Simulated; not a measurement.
Task: These are the eigenvalues of the occupied orbitals of an atom or ion with whole-number occupations (eV). Calculated with a radial shooting solver on a logarithmic mesh with Libxc functionals: scalar-relativistic Kohn-Sham, SCAN, spin-polarised, spherical densities, finite nucleus; meta-GGA in the generalised Kohn-Sham scheme; Fermi nuclear charge, rms radius of each element as measured or else 0.836 A^(1/3) + 0.57 fm.

1s down: -161815.9
1s up: -161815.9
2s up: -32000.60
2s down: -32000.57
2p up: -25080.74
2p down: -25080.70
3s up: -8449.422
3s down: -8449.417
3p up: -6578.008
3p down: -6577.999
3d up: -5276.969
3d down: -5276.946
4s up: -2346.339
4s down: -2346.294
4p up: -1737.618
4p down: -1737.585
4d up: -1239.431
4d down: -1239.390
4f up: -753.6285
4f down: -753.5880
5s up: -583.8268
5s down: -583.6749
5p up: -386.4692
5p down: -386.3636
5d up: -210.9712
5d down: -210.8897
6s up: -110.4990
6s down: -109.9362
6p up: -64.3496
6p down: -63.3128
5f up: -50.9413
5f down: -50.6547
6d up: -28.2879

Which element is it, and in what charge state? The configuration may be excited. Open shells, if any, are filled with parallel spins first.

Result: Z = 105, dubnium, charge +3: Db3+ in [Rn] 5f14 6d2. The list shows which subshells hold electrons but not how many an open one holds; the 1s level, -5946.6 hartree, gives Z - s = 109.1 by -(Z - s)^2/2, which with screening and relativity narrows Z to a few neighbours, and the depths of the outer levels then fix element, charge and occupations together.

Run time: the calculation behind this took 0.35 s of wall time on one thread (processor not recorded).
